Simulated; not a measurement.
Task: Spin polarisation of the 6d3 shell in Sg+. Start: [Rn] 5f14 6d(up 1.5, down 1.5) 7s2; electrons of 6d are moved from spin down to spin up, other shells keep equal spins. Calculated with a radial shooting solver on a logarithmic mesh with Libxc functionals: non-relativistic Kohn-Sham, PBE, spin-polarised, spherical densities, point nucleus. Estimate the energy gained and the exchange splitting at a moment of 3 Bohr magnetons.

Result: At moment 3 the spin-polarisation energy is -1.363 eV and the 6d exchange splitting 1.819 eV, that is 0.606 eV per Bohr magneton; E = -I m^2/4 would give I = 0.606 eV.

Cost: of two timed runs behind this, the shorter took 0.37 s of wall time and the longer 0.38 s, on one thread (processor not recorded).
